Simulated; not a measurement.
Gas-phase electronic energies from the program, PBE0-D4/def2-TZVP geometries. CCSD(T)/CBS is the MP2 limit (def2-TZVPP, def2-QZVPP) plus CCSD(T) − MP2 in def2-TZVPP, frozen cores. This one scheme is used for every species. DFT in def2-TZVPP. One conformer a species, not always the lowest.

`COB(C)F` + NH₃ → `COB(C)N` + H–F  (ligand exchange at a B–F bond)

`COB(C)F`:

Cartesian coordinates in Å:
```
C -0.739 1.100 0.961
O -0.840 0.847 -0.421
B -0.146 -0.115 -1.061
C 0.876 -1.107 -0.403
F -0.386 -0.190 -2.371
H -0.382 2.121 1.111
H -1.729 1.008 1.411
H -0.056 0.409 1.461
H 1.695 -0.573 0.088
H 1.309 -1.779 -1.145
H 0.399 -1.719 0.369
```

NH₃:

Cartesian coordinates in Å:
```
N -0.048 -0.174 0.217
H 0.933 -0.146 -0.033
H -0.558 -0.457 -0.611
H -0.327 0.777 0.427
```

`COB(C)N`:

```xyz
13

C     0.844    1.431    0.918
O    -0.367    0.723    0.880
B    -0.567   -0.313   -0.002
C     0.538   -0.783   -1.024
N    -1.825   -0.935    0.064
H     1.049    1.938   -0.031
H     0.766    2.187    1.701
H     1.692    0.779    1.151
H     1.446   -1.106   -0.505
H     0.207   -1.612   -1.654
H     0.840    0.034   -1.687
H    -2.090   -1.701   -0.527
H    -2.534   -0.642    0.713
```

H–F:

```xyz
2

F    -0.006   -0.019   -0.460
H     0.006    0.019    0.460
```

| species | PBE0 energy (Eh) |
| --- | --- |
| `COB(C)F` | -279.66075 |
| NH₃ | -56.51575 |
| `COB(C)N` | -235.76628 |
| H–F | -100.39405 |

(1) Work out ΔE.

Largest T1 diagnostic among the species: 0.012.

Answers

(1) ΔE = (-235.76628) + (-100.39405) − (-279.66075) − (-56.51575) = 0.01617 Eh = +42.5 kJ/mol. CCSD(T)/CBS gives +39.2 kJ/mol.

The D4 term adds −5.5 kJ/mol with B3LYP and −3.1 kJ/mol with PBE0; it sums over pairs of atoms, weighted by their polarisabilities, and B3LYP, whose exchange is more repulsive, gets the larger term. In def2-TZVPP, CCSD(T) changes the Hartree–Fock value by −15.1 kJ/mol (the triples alone add −1.5 kJ/mol) and MP2 changes it by −19.5 kJ/mol.

B3LYP here is the variant with VWN-RPA as its local correlation; programs differ in this.

Wall times of runs on species here (2 to 13 atoms): PBE0-D4/def2-TZVPP single point (4 runs), 0.15 to 12 s each on 2 to 4 threads; PBE0-D4/def2-TZVP vibrational analysis (3 runs), 1.2 s to 2.1 min each on 2 to 4 threads; CCSD(T)/def2-TZVPP single point (4 runs), 0.25 s to 2.6 min each on 2 to 4 threads, plus one NVIDIA H100 GPU for one of the runs; MP2/def2-QZVPP single point (2 runs), 23 to 32 s each on 2 to 4 threads, plus one NVIDIA H100 GPU for one of the runs. They ran on AMD EPYC 7R13 or Arm Neoverse V1 (where recorded). Some hosts and some GPUs were shared with other jobs. The program was a development build.
